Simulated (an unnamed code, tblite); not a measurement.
Forces on cis-Ti(THF)2F4 (C8H16F4O2Ti) at its PBE-D4/def2-SVP geometry. The state is a singlet with charge 0.

The xTB rows come from tblite. Single mean-field runs in def2-TZVP are fitted with def2-universal-jkfit.

GFN1-xTB (tblite), largest force 1.14 eV/Å:

```xyz
31
positions Å, forces eV/Å
C     1.928   -1.135   -0.426   -0.238    0.176    0.227
C     2.561   -1.704   -1.695    0.165   -0.417   -0.145
C     2.856   -0.430   -2.500    0.402    0.051   -0.269
C     1.620    0.418   -2.214   -0.266    0.112    0.174
C    -2.272    0.131    0.112    0.333    0.099   -0.144
C    -3.325   -0.535    0.995   -0.389   -0.252   -0.063
C    -2.990    0.042    2.378   -0.345    0.119    0.325
C    -1.464    0.047    2.358    0.305    0.011   -0.133
F    -0.138    2.839    1.708    0.436   -0.673   -0.737
F     2.013    2.633    0.005   -0.861   -0.568    0.351
F    -0.463    2.027   -0.897    0.672    0.002    0.916
F     1.361    0.589    1.719   -0.389    0.844   -0.660
O     1.236    0.062   -0.861    0.180    0.040   -0.029
O    -1.116    0.296    0.971   -0.117    0.106    0.087
Ti    0.592    1.726    0.542    0.015    0.061    0.009
H     1.186   -1.803    0.054    0.236    0.176   -0.288
H     2.680   -0.850    0.338   -0.134   -0.119   -0.339
H     3.463   -2.310   -1.481   -0.389    0.373   -0.071
H     1.840   -2.348   -2.240    0.304    0.327    0.255
H     3.763    0.074   -2.105   -0.417   -0.253   -0.155
H     3.008   -0.613   -3.581   -0.159    0.036    0.520
H     1.802    1.509   -2.240    0.042   -0.354   -0.018
H     0.775    0.180   -2.896    0.321    0.010    0.241
H    -1.961   -0.471   -0.765   -0.143    0.098    0.372
H    -2.586    1.131   -0.252   -0.016   -0.327    0.201
H    -4.357   -0.312    0.661    0.511   -0.012    0.183
H    -3.198   -1.638    0.995   -0.018    0.514    0.007
H    -3.372    1.081    2.464    0.169   -0.477   -0.073
H    -3.405   -0.547    3.218    0.240    0.202   -0.445
H    -1.005    0.844    2.972   -0.237   -0.216   -0.159
H    -1.033   -0.931    2.661   -0.213    0.310   -0.140
```

GFN2-xTB (tblite), largest force 0.91 eV/Å:

```
C -0.148 0.285 -0.031
C 0.198 -0.483 -0.188
C 0.468 0.029 -0.295
C -0.090 0.001 0.327
C 0.275 0.085 0.145
C -0.460 -0.299 -0.056
C -0.415 0.129 0.347
C 0.128 0.117 -0.289
F 0.239 -0.384 -0.475
F -0.493 -0.359 0.244
F 0.548 -0.068 0.716
F -0.364 0.625 -0.548
O -0.110 0.138 0.133
O 0.199 0.092 -0.052
Ti -0.103 -0.286 -0.099
H 0.235 0.247 -0.258
H -0.175 -0.095 -0.376
H -0.459 0.393 -0.119
H 0.339 0.379 0.272
H -0.489 -0.281 -0.149
H -0.136 0.041 0.592
H -0.031 -0.401 0.025
H 0.304 0.001 0.288
H -0.097 0.161 0.385
H 0.024 -0.354 0.237
H 0.571 -0.063 0.222
H -0.014 0.576 0.025
H 0.213 -0.533 -0.105
H 0.236 0.255 -0.499
H -0.196 -0.266 -0.231
H -0.195 0.319 -0.188
```

PBE-D4/def2-TZVP (unnamed code), largest force 0.54 eV/Å:

```
C 0.150 -0.256 0.246
C 0.045 -0.271 -0.056
C 0.216 0.085 -0.151
C 0.018 0.165 -0.350
C -0.218 0.047 -0.317
C -0.194 -0.179 -0.083
C -0.156 0.098 0.212
C 0.012 -0.068 0.383
F -0.211 0.374 0.334
F 0.439 0.294 -0.125
F -0.198 0.148 -0.304
F 0.181 -0.181 0.286
O -0.149 0.052 0.098
O 0.176 -0.004 -0.066
Ti -0.145 -0.399 -0.138
H 0.179 0.179 -0.156
H -0.171 -0.082 -0.241
H -0.241 0.183 -0.039
H 0.176 0.172 0.141
H -0.232 -0.131 -0.103
H -0.068 0.042 0.289
H -0.036 -0.307 -0.010
H 0.213 0.039 0.194
H -0.072 0.137 0.254
H 0.052 -0.273 0.131
H 0.291 -0.036 0.085
H -0.021 0.283 0.001
H 0.097 -0.268 -0.022
H 0.129 0.138 -0.232
H -0.146 -0.225 -0.155
H -0.117 0.244 -0.105
```

Wall times with 31 atoms in the input: PBE-D4/def2-TZVP single point in the unnamed code, 8 s on one NVIDIA H100 GPU, with 2 threads of AMD EPYC 7R13. The times give a sense of scale. The hosts and some GPUs were shared, and the unnamed code was a development build.
